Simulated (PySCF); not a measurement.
Computed with PBE-D3(BJ)/def2-TZVP // B3LYP-D3(BJ)/def2-TZVP run with PySCF. Isolated molecules, 0 K electronic values unless said otherwise. One relaxed conformer stands for a flexible species; it need not be the lowest. 

Reference species (SMILES): `BB1CO1` (neutral, multiplicity 1).

```
Item             Result
-------------  --------
HOMO–LUMO gap   3.57 eV
HOMO           -6.74 eV
```

Changed species: `B=BCO`.

Task: Give the shifts of the HOMO–LUMO gap and HOMO.

Result: the HOMO–LUMO gap decreases by 3.60 eV, to -0.03 eV; the HOMO goes up by 1.97 eV, to -4.77 eV.
